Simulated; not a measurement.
Two isomers of CH7BOSi2: A = `OB1[SiH2]C1[SiH3]`, B = `B1C[SiH2][SiH2]O1`.

Gas-phase electronic energies from the program, PBE0-D4/def2-TZVP geometries. CCSD(T)/CBS adds triple-zeta CCSD(T) − MP2 to the extrapolated MP2 energy (def2 sets, frozen cores). DFT in def2-TZVPP. B3LYP here is the variant with VWN-RPA as its local correlation; programs differ in this. One conformer a species, not always the lowest.

A:

Z-matrix (Å, degrees):
```
Si
B 1 1.948
C 1 1.919 2 46.7
H 1 1.485 2 120.4 3 99.1
H 1 1.483 2 127.3 3 -90.4
O 2 1.340 1 156.1 3 -162.0
Si 3 1.861 1 110.2 2 -109.4
H 3 1.091 1 125.0 2 114.4
H 6 0.961 2 113.2 1 -20.2
H 7 1.489 3 109.2 1 39.0
H 7 1.487 3 110.8 1 -80.4
H 7 1.488 3 111.6 1 158.4
```

B:

```xyz
12

B    -0.638    1.334   -0.480
C    -0.356    0.009   -1.300
Si    0.667   -1.180   -0.245
Si    0.228    0.058    1.692
O    -0.441    1.364    0.864
H    -1.054    2.336   -0.995
H    -1.338   -0.449   -1.489
H     0.065    0.211   -2.288
H     2.107   -1.172   -0.622
H     0.180   -2.585   -0.256
H    -0.794   -0.484    2.626
H     1.374    0.558    2.493
```

Question: Which is lower in electronic energy at CCSD(T)/CBS, and by how much? (An estimate is asked.)

Answer: The calculation gave: B, by 231.7 kJ/mol.

Question: Give E(B) − E(A) in kJ/mol with B3LYP, ωB97M-V, PBE0-D4, MP2/def2-TZVPP, CCSD/def2-TZVPP, HF/def2-TZVPP, CCSD(T)/def2-TZVPP. (An estimate is asked.)

Answer: The calculation gave: B3LYP -229.6, ωB97M-V -227.4, PBE0-D4 -224.2, MP2/def2-TZVPP -228.5, CCSD/def2-TZVPP -235.1, HF/def2-TZVPP -257.6, CCSD(T)/def2-TZVPP -229.9. None reverses the order clearly.

Largest T1 diagnostic: 0.014.

In def2-TZVPP, CCSD(T) changes the Hartree–Fock value by +27.7 kJ/mol (the triples alone add +5.1 kJ/mol) and MP2 changes it by +29.2 kJ/mol. From PBE to PBE0 (25 % exact exchange), in def2-TZVPP and without D4, E(B) − E(A) moves by −11.7 kJ/mol.

Wall times of runs on species here (12 atoms): PBE0-D4/def2-TZVPP single point (2 runs), 3 to 3.9 s each; B97M-V/def2-TZVPP single point, 11 s; wB97M-V/def2-TZVPP single point (2 runs), 12 to 16 s each; PBE0-D4/def2-TZVP relaxation (2 runs), 28 to 34 s each; CCSD(T)/def2-TZVPP single point (2 runs), 2.5 to 3.2 min each; PBE0-D4/def2-TZVP vibrational analysis, 3.2 min. They ran on 4 threads of Arm Neoverse V1 or Arm Neoverse V2. The hosts were shared, so the times are rough. The program was a development build.
